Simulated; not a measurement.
WS2(SMe)2 (C2H6S4W). The state is a singlet with charge 0. Geometry PBE-D4/def2-SVP, basis def2-TZVP.

```xyz
13

W     0.682    1.543   -0.116
S     2.351    0.295   -0.671
S     1.143    3.638   -0.150
S     0.074    1.041    2.068
C     0.176   -0.796    2.157
H    -0.528   -1.271    1.449
H    -0.108   -1.077    3.189
H     1.209   -1.127    1.939
S    -1.027    1.212   -1.653
C    -0.989   -0.598   -1.994
H    -0.034   -0.864   -2.486
H    -1.841   -0.809   -2.668
H    -1.108   -1.187   -1.066
```

```
run  HOMO (eV)  LUMO (eV)
  A      -7.15      -3.04
  B      -6.92      -3.16
  C      -6.23      -3.84
  D      -6.11      -3.67
```

In the def2 sets W takes a core potential; there is no spin–orbit coupling. B3LYP takes the VWN-RPA correlation.

Question: The runs used B3LYP, LDA (SPW92), PBE, PBE0. Estimate which is which.

Answer: A PBE0 (25 % exact exchange); B B3LYP (20 % exact exchange); C LDA (SPW92) (0 % exact exchange); D PBE (0 % exact exchange). Exact exchange lowers occupied and raises empty levels; among semilocal functionals meta-GGAs tend to open the gap a little, and such runs are hard to tell apart. The gap grows from 2.39 eV (LDA (SPW92)) to 4.11 eV (PBE0). The restricted singlet is unstable towards broken spin symmetry in Hartree–Fock (as tested in another run); at PBE0-D4/def2-TZVP, B3LYP-D4/def2-TZVP, LDA (SPW92)/def2-TZVP this wasn't settled.

Cost: 4 timed runs behind this (inputs of 13 atoms) needed 3 to 7.5 s of wall time each, on one NVIDIA H100 GPU, with 2 threads of AMD EPYC 7R13. Of these: PBE-D4/def2-TZVP single point, 3 s; PBE0-D4/def2-TZVP single point, 5 s; B3LYP-D4/def2-TZVP single point, 6.5 s. The times give a sense of scale, and aren't a controlled comparison. The hosts and some GPUs were shared with other jobs. The program was a development build.
